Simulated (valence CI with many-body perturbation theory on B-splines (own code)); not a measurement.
# At³⁺: electric-dipole lines

Level of theory: configuration interaction combined with many-body perturbation theory (CI+MBPT): four valence electrons over a frozen Dirac-Fock core [Xe] 4f14 5d10, a basis of 11 s, 11 p, 9 d, 7 f, 5 g, 2 h, 1 i functions for each j, with the one-electron correlation potential Σ1 (screened to all orders), the two-electron term Σ2, the three-electron term Σ3, Breit, model QED; selected single and double excitations, second order for the rest, scaled by the run's own slope (own B-spline code, finite nucleus).

No measured spectrum was set against this ion. As an estimate, levels hold to about 250 cm⁻¹ or 0.2 % of their energy and the worst to 1 %, as in measured heavy ions of charge 2 to 7; those with d or f electrons hold less well. Core correlation moves these levels by up to 15000 cm⁻¹, and in measured spectra 5 to 20 % of such shifts remained as error; rates that hang on mixing are uncertain with them. Among the levels kept, up to 280 cm⁻¹ of a level comes from second order outside the variational space, and about a tenth of that is noise between levels of different J, which matters for small intervals. The list stops below the first excitations out of the core.

Lines 101 to 150 of 264 in falling wavelength, among levels below 233101 cm⁻¹, chosen from the strongest by gf and those to the six lowest levels. Wavelengths and rates use the calculated energies, so an error of 300 cm⁻¹ moves a line at 2244 Å by 0.67 % and its rate by three times that or more. Electric multipoles are in the length gauge, E1 and E2 with the static RPA response of the core. Weak lines are less certain than strong ones. Lines between different terms over intervals too small for the method are left out, as are lines whose strength nearly cancels. Where a level lies close to another of its J and parity, the split of strength between their lines is uncertain. The highest levels of a list are the least certain.

Levels are named by their leading jj configuration (3d3/2^4 stands for four electrons in 3d with j = 3/2), which in mixed levels can hold well under half, so a name can repeat and another be missing. Letters in brackets count levels of one name in rising energy.

```
λ vac (Å)                   Upper                       Lower   A (s⁻¹)  S (a.u.)
     2244  (6s^2 6p3/2 7p1/2) J=1  (6s 6p1/2 6p3/2^2) J=2 [b]  1.04e+08  1.74e+00
     2241  (6s^2 6p3/2 7p3/2) J=2      (6s^2 6p3/2 6d5/2) J=2  9.42e+07  2.61e+00
     2226  (5f5/2 6s^2 6p3/2) J=3  (6s 6p1/2 6p3/2^2) J=2 [b]  1.24e+08  4.71e+00
     2226  (6s^2 6p1/2 7p1/2) J=1      (6s 6p1/2^2 6p3/2) J=1  3.21e+07  5.24e-01
     2217  (6s^2 6p3/2 7p3/2) J=1  (6s 6p1/2 6p3/2^2) J=1 [b]  4.57e+07  7.38e-01
     2216  (6s^2 6p3/2 7p1/2) J=2  (6s 6p1/2 6p3/2^2) J=2 [b]  3.47e+07  9.32e-01
     2190  (6s^2 6p1/2 7d3/2) J=1      (6s^2 6p1/2 7p1/2) J=0  5.41e+08  8.41e+00
     2188  (6s^2 6p3/2 7p3/2) J=0         (6s^2 6p3/2 7s) J=1  1.28e+08  6.61e-01
     2148  (6s^2 6p1/2 7p3/2) J=1  (6s 6p1/2 6p3/2^2) J=2 [a]  2.27e+08  3.32e+00
     2140     (6s^2 6p1/2 8s) J=0      (6s^2 6p1/2 7p1/2) J=1  3.34e+08  1.62e+00
     2124     (6s^2 6p1/2 8s) J=1      (6s^2 6p1/2 7p1/2) J=1  2.53e+08  3.59e+00
     2118  (6s^2 6p1/2 7p3/2) J=2      (6s^2 6p1/2 6d3/2) J=2  1.17e+08  2.74e+00
     2105  (6s^2 6p3/2 7p1/2) J=1  (6s 6p1/2 6p3/2^2) J=1 [a]  5.34e+07  7.37e-01
     2098  (5f7/2 6s^2 6p3/2) J=2      (6s^2 6p3/2 6d5/2) J=2  1.24e+08  2.82e+00
     2080  (6s^2 6p1/2 7p3/2) J=2  (6s 6p1/2 6p3/2^2) J=2 [a]  2.09e+07  4.65e-01
     2075  (6s^2 6p1/2 7d3/2) J=2      (6s^2 6p1/2 7p1/2) J=1  8.95e+08  1.97e+01
     2025  (5f7/2 6s^2 6p3/2) J=2  (6s 6p1/2 6p3/2^2) J=1 [b]  7.68e+07  1.57e+00
     2010  (6s^2 6p1/2 7p1/2) J=0      (6s 6p1/2^2 6p3/2) J=1  1.60e+08  6.42e-01
     1982  (5f5/2 6s^2 6p3/2) J=2  (6s 6p1/2 6p3/2^2) J=2 [b]  1.78e+07  3.43e-01
     1981  (6s^2 6p1/2 7d3/2) J=1      (6s^2 6p1/2 7p1/2) J=1  2.84e+08  3.27e+00
     1950  (6s 6p1/2^2 6p3/2) J=2          (6s^2 6p3/2^2) J=2  1.25e+06  2.29e-02
     1885  (6s^2 6p3/2 7p3/2) J=1  (6s 6p1/2 6p3/2^2) J=2 [b]  3.72e+07  3.69e-01
     1874  (6s 6p1/2^2 6p3/2) J=1          (6s^2 6p3/2^2) J=0  8.05e+04  7.84e-04
     1873  (5f5/2 6s^2 6p3/2) J=2  (6s 6p1/2 6p3/2^2) J=1 [a]  1.05e+08  1.70e+00
     1851  (5f5/2 6s^2 6p1/2) J=2      (6s 6p1/2^2 6p3/2) J=1  1.08e+08  1.69e+00
     1786  (6s^2 6p3/2 7p3/2) J=1  (6s 6p1/2 6p3/2^2) J=1 [a]  9.61e+07  8.10e-01
     1765  (6s^2 6p3/2 7p1/2) J=1      (6s^2 6p1/2 6d5/2) J=2  4.86e+07  3.96e-01
     1760  (6s^2 6p1/2 7p3/2) J=2      (6s 6p1/2^2 6p3/2) J=1  8.85e+07  1.19e+00
     1758  (6s^2 6p3/2 7p1/2) J=2      (6s 6p1/2 6p3/2^2) J=3  5.38e+07  7.22e-01
     1754  (5f5/2 6s^2 6p3/2) J=3      (6s^2 6p1/2 6d5/2) J=2  6.29e+07  1.17e+00
     1748  (6s^2 6p3/2 7p1/2) J=2      (6s^2 6p1/2 6d5/2) J=2  4.49e+07  5.92e-01
     1747  (6s^2 6p3/2 7p3/2) J=2  (6s 6p1/2 6p3/2^2) J=1 [a]  2.67e+07  3.51e-01
     1718  (5f7/2 6s^2 6p3/2) J=4      (6s 6p1/2 6p3/2^2) J=3  1.38e+08  3.12e+00
     1694  (5f5/2 6s^2 6p3/2) J=1      (6s 6p1/2 6p3/2^2) J=0  1.13e+08  8.14e-01
     1669  (6s^2 6p1/2 7p1/2) J=1      (6s 6p1/2^2 6p3/2) J=2  2.00e+06  1.38e-02
     1652  (5f7/2 6s^2 6p3/2) J=3      (6s 6p1/2 6p3/2^2) J=3  5.44e+07  8.47e-01
     1643  (5f7/2 6s^2 6p3/2) J=3      (6s^2 6p1/2 6d5/2) J=2  2.46e+07  3.76e-01
     1599  (5f5/2 6s^2 6p3/2) J=2      (6s^2 6p1/2 6d5/2) J=2  3.27e+07  3.30e-01
     1553  (5f5/2 6s^2 6p1/2) J=3      (6s 6p1/2^2 6p3/2) J=2  2.46e+06  3.18e-02
     1514  (6s^2 6p3/2 7p3/2) J=2      (6s 6p1/2 6p3/2^2) J=3  3.39e+07  2.91e-01
     1509  (6s 6p1/2^2 6p3/2) J=1          (6s^2 6p3/2^2) J=2  6.15e+06  3.13e-02
     1495  (5f5/2 6s^2 6p3/2) J=4      (6s 6p1/2 6p3/2^2) J=3  2.24e+07  3.32e-01
     1481  (5f7/2 6s^2 6p1/2) J=3      (6s 6p1/2^2 6p3/2) J=2  9.23e+07  1.04e+00
     1456  (5f7/2 6s^2 6p3/2) J=4      (6s^2 6p1/2 6d5/2) J=3  2.57e+07  3.53e-01
     1449  (5f5/2 6s^2 6p1/2) J=2      (6s 6p1/2^2 6p3/2) J=2  1.15e+06  8.62e-03
     1422  (6s^2 6p1/2 7p3/2) J=1      (6s 6p1/2^2 6p3/2) J=2  6.84e+07  2.91e-01
     1418  (5f7/2 6s^2 6p3/2) J=2      (6s^2 6p1/2 6d3/2) J=1  4.87e+07  3.43e-01
     1415     (6s^2 6p1/2 7s) J=1          (6s^2 6p3/2^2) J=0  2.45e+04  1.03e-04
     1408  (5f7/2 6s^2 6p3/2) J=3      (6s^2 6p1/2 6d5/2) J=3  3.65e+07  3.52e-01
     1392  (6s^2 6p1/2 7p3/2) J=2      (6s 6p1/2^2 6p3/2) J=2  1.76e+07  1.17e-01
```

Timing: the calculation behind this needed 8.3 min on one thread of Intel Xeon at 2.3 GHz. The host was shared with other jobs.
